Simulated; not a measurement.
A geometry optimisation was started from the structure below. GaI2 (intended: SMILES [I][Ga][I]), every atom displaced at random, sigma 0.10 A.

```xyz
3

Ga     0.8800     0.4002     0.2936
I     -0.7375     1.5175    -1.6406
I     -0.1425    -1.9177     1.3470
```
Charge 0, spin multiplicity 2.

**Question.** Does this structure survive relaxation with B3LYP (VWN5)/def2-TZVP with def2 ECPs, unrestricted, and what comes out?

**Answer.** After 5 energy evaluations the energy has fallen by 19.65 kJ/mol and the intended bonds are there. The end point (C2v): minimum.

Final geometry:
```xyz
3

Ga     0.7073     0.3250     0.2335
I     -0.6462     1.5336    -1.5910
I     -0.0611    -1.8585     1.3575
```

At the end point <S²> = 0.75. Spin–orbit coupling is left out, which matters for heavy atoms. Bonds are judged by distance (1.2 times the sum of covalent radii, 1.32 for bridging hydrogen, 1.5 where pieces are held stiffly; atoms across a flat four-ring of two O, N, S or halogen bridges, and doubly bridged s-block atoms, are not joined).
